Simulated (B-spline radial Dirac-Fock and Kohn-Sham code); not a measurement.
**Electron momentum distribution of Cf²¹⁺: Compton profiles**

System: californium as Cf²¹⁺ in the configuration [Xe] 4f14 5d9.

The computed values come from a radial B-spline solver: the impulse approximation on relativistic Hartree-Fock (Dirac-Fock) wave functions, averaged over the configuration. pz is in atomic units of momentum; subshell profiles are per electron, for a selection of subshells; open shells are spread over both j values by their weights.

```
 pz   J total   J 2s1/2   J 3p1/2   J 4p3/2   J 5d5/2
1.8     4.291    0.0240    0.0308    0.0712     0.112
  2     4.193    0.0240    0.0308    0.0707     0.110
2.5     3.899    0.0238    0.0307    0.0689     0.101
  3     3.558    0.0237    0.0307    0.0662    0.0866
  4     2.881    0.0233    0.0305    0.0575    0.0509
  5     2.379    0.0227    0.0301    0.0457    0.0230
  7     1.803    0.0214    0.0285    0.0224   0.00706
 10     1.176    0.0189    0.0239   0.00683   0.00557
 15    0.5888    0.0141    0.0135   0.00521  0.000962
 20    0.3411   0.00946   0.00565   0.00249  0.000516
 30    0.1405   0.00337   0.00123  0.000404  0.000300
 40   0.06857   0.00112   0.00109  0.000361  9.16e-05
 60   0.02282  0.000566  0.000618  0.000135  7.87e-06
100  0.005617  0.000376  0.000104  1.14e-05    < 1e-6
```

Question: What is the peak value J(0), and which subshell contributes most to it?

Answer: J(0) = 4.670. The 5d5/2 subshell gives the largest part, 13 %.

Mean momentum ⟨p⟩ by subshell (a.u.): 1s1/2 127, 2s1/2 44.8, 2p1/2 57.8, 2p3/2 44.5, 3s1/2 22.0, 3p1/2 26.1, 3p3/2 22.1, 3d3/2 26.5, 3d5/2 25.4, 4s1/2 11.8, 4p1/2 13.3, 4p3/2 11.7, 4d3/2 13.2, 4d5/2 12.8, 4f5/2 14.1, 4f7/2 13.9, 5s1/2 6.29, 5p1/2 6.83, 5p3/2 6.18, 5d3/2 6.58, 5d5/2 6.39.
